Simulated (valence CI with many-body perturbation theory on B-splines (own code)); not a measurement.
E1 line list for Hs92+

Level of theory: configuration interaction combined with many-body perturbation theory (CI+MBPT): six valence electrons over a frozen Dirac-Fock core [Ne], radial functions for each j: 9 s, 9 p, 8 d, 6 f, 3 g, 1 h, with the one-electron correlation potential Σ1 (screened to all orders), the two-electron term Σ2, the three-electron term Σ3, Breit, model QED; selected single and double excitations, second order for the rest, scaled by the run's own slope (own B-spline code, finite nucleus).

The last digits are not significant, and no measured levels were compared; by estimate large intervals hold to a few tenths of a per cent, small ones and those within an open d or f shell to about a per cent. Among the levels kept, up to 1500 cm⁻¹ of a level comes from second order outside the variational space, and about a tenth of that is noise between levels of different J, which matters for small intervals.

Lines 151 to 179 of 179 in falling wavelength, among levels below 3247.2 eV, chosen from the strongest by gf and those to the six lowest levels. Wavelengths and rates use the calculated energies. Electric multipoles are in the length gauge with retardation, E1 and E2 with the static RPA response of the core. Weak lines are less certain than strong ones. Lines between different terms over intervals too small for the method are left out, as are lines whose strength nearly cancels. The highest levels of a list are the least certain.

Levels are named by their leading jj configuration (3d3/2^4 stands for four electrons in 3d with j = 3/2), which in mixed levels can hold well under half, so a name can repeat and another be missing. Letters in brackets count levels of one name in rising energy.

| λ vac (Å) | Upper | Lower | A (s⁻¹) | S (a.u.) |
| --- | --- | --- | --- | --- |
| 4.488 | (3s^2 3p1/2 3p3/2 3d3/2^2) J=1 | (3s^2 3p1/2^2 3p3/2 3d3/2) J=1 | 4.60e+11 | 6.16e-05 |
| 4.485 | (3s^2 3p1/2 3p3/2 3d3/2^2) J=2 | (3s^2 3p1/2^2 3p3/2 3d3/2) J=2 | 4.33e+12 | 9.64e-04 |
| 4.484 | (3s^2 3p1/2 3p3/2 3d3/2^2) J=3 [a] | (3s^2 3p1/2^2 3p3/2 3d3/2) J=3 | 1.49e+13 | 4.63e-03 |
| 4.484 | (3s 3p1/2^2 3p3/2^2 3d3/2) J=0 | (3s^2 3p1/2^2 3p3/2 3d3/2) J=1 | 2.45e+13 | 1.09e-03 |
| 4.475 | (3s^2 3p1/2 3p3/2^2 3d3/2) J=2 [a] | (3s^2 3p1/2^2 3p3/2^2) J=2 | 3.11e+11 | 6.88e-05 |
| 4.463 | (3s^2 3p1/2 3p3/2 3d3/2^2) J=1 | (3s^2 3p1/2^2 3p3/2 3d3/2) J=2 | 7.87e+12 | 1.04e-03 |
| 4.462 | (3s 3p1/2^2 3p3/2^2 3d3/2) J=2 [b] | (3s^2 3p1/2^2 3p3/2 3d3/2) J=1 | 1.23e+12 | 2.69e-04 |
| 4.461 | (3s^2 3p1/2 3p3/2 3d3/2^2) J=3 [a] | (3s^2 3p1/2^2 3p3/2 3d3/2) J=2 | 5.71e+12 | 1.75e-03 |
| 4.461 | (3s 3p1/2^2 3p3/2^2 3d3/2) J=2 [b] | (3s^2 3p1/2^2 3p3/2 3d3/2) J=3 | 2.56e+13 | 5.61e-03 |
| 4.458 | (3s^2 3p1/2 3p3/2^2 3d3/2) J=3 [a] | (3s^2 3p1/2^2 3p3/2^2) J=2 | 1.43e+12 | 4.36e-04 |
| 4.452 | (3s^2 3p1/2 3p3/2^2 3d3/2) J=1 [b] | (3s^2 3p1/2^2 3p3/2^2) J=2 | 1.07e+13 | 1.39e-03 |
| 4.445 | (3s^2 3p1/2 3p3/2 3d3/2^2) J=4 | (3s^2 3p1/2^2 3p3/2 3d3/2) J=3 | 3.77e+13 | 1.47e-02 |
| 4.442 | (3s^2 3p1/2 3p3/2 3d3/2^2) J=3 [b] | (3s^2 3p1/2^2 3p3/2 3d3/2) J=3 | 1.48e+13 | 4.49e-03 |
| 4.438 | (3s 3p1/2^2 3p3/2^2 3d3/2) J=2 [b] | (3s^2 3p1/2^2 3p3/2 3d3/2) J=2 | 5.54e+11 | 1.20e-04 |
| 4.421 | (3s 3p1/2^2 3p3/2^2 3d3/2) J=1 [c] | (3s^2 3p1/2^2 3p3/2 3d3/2) J=0 | 6.36e+13 | 8.14e-03 |
| 4.420 | (3s^2 3p1/2 3p3/2 3d3/2^2) J=3 [b] | (3s^2 3p1/2^2 3p3/2 3d3/2) J=2 | 8.30e+13 | 2.48e-02 |
| 4.420 | (3s 3p1/2^2 3p3/2^2 3d3/2) J=1 [c] | (3s^2 3p1/2^2 3p3/2 3d3/2) J=1 | 5.11e+13 | 6.53e-03 |
| 4.409 | (3s 3p1/2^2 3p3/2^2 3d3/2) J=2 [c] | (3s^2 3p1/2^2 3p3/2 3d3/2) J=1 | 8.26e+13 | 1.75e-02 |
| 4.407 | (3s 3p1/2^2 3p3/2^2 3d3/2) J=2 [c] | (3s^2 3p1/2^2 3p3/2 3d3/2) J=3 | 8.60e+11 | 1.82e-04 |
| 4.402 | (3s^2 3p1/2 3p3/2^2 3d3/2) J=2 [b] | (3s^2 3p1/2^2 3p3/2^2) J=2 | 5.22e+12 | 1.10e-03 |
| 4.396 | (3s 3p1/2^2 3p3/2^2 3d3/2) J=1 [c] | (3s^2 3p1/2^2 3p3/2 3d3/2) J=2 | 4.23e+12 | 5.32e-04 |
| 4.385 | (3s 3p1/2^2 3p3/2^2 3d3/2) J=2 [c] | (3s^2 3p1/2^2 3p3/2 3d3/2) J=2 | 7.65e+13 | 1.59e-02 |
| 4.367 | (3s^2 3p1/2 3p3/2^2 3d3/2) J=1 [c] | (3s^2 3p1/2^2 3p3/2^2) J=0 | 2.04e+13 | 2.52e-03 |
| 4.363 | (3s^2 3p1/2 3p3/2^2 3d3/2) J=3 [b] | (3s^2 3p1/2^2 3p3/2^2) J=2 | 9.93e+13 | 2.85e-02 |
| 4.334 | (3s^2 3p1/2 3p3/2^2 3d3/2) J=2 [c] | (3s^2 3p1/2^2 3p3/2^2) J=2 | 1.66e+14 | 3.34e-02 |
| 4.328 | (3s^2 3p1/2 3p3/2^2 3d3/2) J=1 [d] | (3s^2 3p1/2^2 3p3/2^2) J=0 | 1.34e+14 | 1.61e-02 |
| 4.317 | (3s^2 3p1/2 3p3/2^2 3d3/2) J=1 [c] | (3s^2 3p1/2^2 3p3/2^2) J=2 | 1.08e+14 | 1.29e-02 |
| 4.280 | (3s^2 3p1/2 3p3/2^2 3d3/2) J=1 [d] | (3s^2 3p1/2^2 3p3/2^2) J=2 | 1.39e+14 | 1.62e-02 |
| 3.842 | (3s^2 3p1/2 3p3/2^2 3d5/2) J=3 | (3s^2 3p1/2^2 3p3/2^2) J=2 | 1.20e+10 | 2.35e-06 |

Time and hardware: the run behind this needed 7.2 min of wall time on one thread of Intel Xeon at 2.3 GHz. The host was shared with other jobs, which can slow a run.
